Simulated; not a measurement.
Program: an electronic-structure code. Geometries: PBE0-D4/def2-TZVP. ΔE: electronic, gas phase. CBS: MP2 limit from def2 TZ/QZ plus the TZ coupled-cluster correction, frozen cores. For Br outer-core shells are correlated without core-valence functions, which leaves a few kJ/mol of doubt a bond. Scalar relativity is left out up to krypton. Each species was taken in one conformer, which may not be the lowest.

Reaction (redistribution): `CSBO` + `BCC(F)Br` → `CSB(O)F` + `BCCBr`

```csv
species,CCSD(T)/CBS(def2) energy (Eh)
`CSBO`,-538.87828
`BCC(F)Br`,-2776.99253
`CSB(O)F`,-638.14232
`BCCBr`,-2677.80975
```

Task: Work out ΔE.

Result: ΔE = (-638.14232) + (-2677.80975) − (-538.87828) − (-2776.99253) = -0.08126 Eh = -213.3 kJ/mol.

Largest T1 diagnostic among the species: 0.013.

From PBE to PBE0 (25 % exact exchange), in def2-TZVPP and without D4, ΔE moves by −9.5 kJ/mol.

Wall-clock times of runs on species here: CCSD(T)/def2-TZVPP single point (4 runs), 57 s to 3.4 min each. They ran on 2 to 4 threads of Arm Neoverse V1 or Arm Neoverse V2. Shared hosts; development build.
